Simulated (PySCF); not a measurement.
Lowest triplet excitation (TDA) (eV) of eight silicon and germanium compounds: TDDFT-PBE beside TDDFT-M06-2X, computed with PySCF for isolated molecules in the bases named; differences from unrounded values. The eight are the first of their class met in an unordered collection, after screening for sound electronic states; none was chosen by its value. Each molecule has one DFT geometry for both levels.

| molecule | basis | TDDFT-M06-2X | TDDFT-PBE | difference |
|---|---|---|---|---|
| C2H4FNOSi, SMILES F[SiH2]/C=N/C=O | def2-SVPD | 3.16 | 2.64 | -0.52 |
| C₂H₄F₂OSi, SMILES FC(F)C([SiH3])=O | def2-SVPD | 2.56 | 2.46 | -0.10 |
| trisilylamine (H9NSi3), SMILES [SiH3]N([SiH3])[SiH3] | def2-SVPD | 5.84 | 4.94 | -0.90 |
| C3H6FNSi, SMILES F[SiH2]N1C=CC1 | def2-SVPD | 4.10 | 3.79 | -0.31 |
| C2H7FSi2, SMILES F/C=C\[SiH2][SiH3] | def2-SVPD | 4.43 | 4.09 | -0.33 |
| BFH₄O₃Si, SMILES F[SiH2]OB(O)O | def2-SVPD | 8.03 | 6.76 | -1.27 |
| CH3FO3Si, SMILES O=CO[Si@@H](O)F | def2-SVPD | 5.18 | 4.94 | -0.24 |
| CH₈N₂Si₃, SMILES [SiH3]C1=N[Si@@H](N)[SiH2]1 | def2-SVPD | 2.32 | 2.25 | -0.07 |

TDDFT-PBE lies below TDDFT-M06-2X in 8 and above it in 0 of the eight; the mean signed difference is -0.47 and the largest -1.27 eV.
